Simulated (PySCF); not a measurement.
The vertical singlet excitations below were computed for one of the candidates. Computed with TDDFT PBE0/def2-SVPD, vertical, gas phase, core orbitals frozen in the response (PySCF 2.14.0, density-fitted response routines). Geometries: GFN2-xTB, one conformer each.

```tsv
state	ν̃ (cm⁻¹)	f	main configurations (H = HOMO, L = LUMO)
S1	31980	0.0005	H→L (99%)
S2	46780	0.022	H-1→L (98%)
S3	50740	0.011	H→L+1 (95%)
S4	52680	0.069	H-2→L (97%)
S5	55600	0.015	H-1→L+1 (76%), H→L+2 (12%)
S6	55870	0.046	H→L+2 (79%), H-1→L+1 (12%)
```

Triplets computed (Tamm–Dancoff): 3.34, 5.01 eV.

Question: Which candidate is it? All have the formula C4H9N3Si.
A. `C=N[Si@](C)(N)CC#N`
B. `CCn1ncc([SiH3])n1`
C. `C=C(C)[Si](N)(N)C#N`

Answer: A. Its S1, at 3.96 eV, is the lowest among the candidates; the nearest of the others has S1 at 5.99 eV. S1 is HOMO→LUMO (99%). Löwdin shares by element: HOMO nitrogen 56% or more, carbon 16% or more, silicon 8%, hydrogen 6% or more; LUMO carbon 42% or more, nitrogen 33% or more, hydrogen 12% or more. At the same level the other candidates give, for their lowest levels:
- `C=C(C)[Si](N)(N)C#N`: 5.99 eV (f 0.044); 6.34 eV (f 0.028); 6.52 eV (f 0.070); 6.57 eV (f 0.013); 6.82 eV (f 0.013); T1 4.23 eV; HOMO -7.73, LUMO -0.62 eV
- `CCn1ncc([SiH3])n1`: 6.27 eV (f 0.004); 6.36 eV (f 0.242); 6.96 eV (f 0.011); 7.10 eV (f 0.053); 7.12 eV (f 0.003); T1 4.87 eV; HOMO -7.59, LUMO -0.31 eV

Conformer computed: `[CH2:1]=[N:2][Si@:3]([CH3:4])([NH2:5])[CH2:6][C:7]#[N:8]`: C1–N2–Si3–C4 -16°, N2–Si3–C6–C7 -63°, H–N5–Si3–N2 84°, H–N5–Si3–N2 -51°.

Cost: 3 timed runs behind this (TDDFT PBE0/def2-SVPD; inputs of 17 atoms) needed 41 to 95 s of wall time each, on one thread of Arm Neoverse V1 or Intel Xeon Platinum 8559C (where recorded). Some hosts were shared with other jobs.
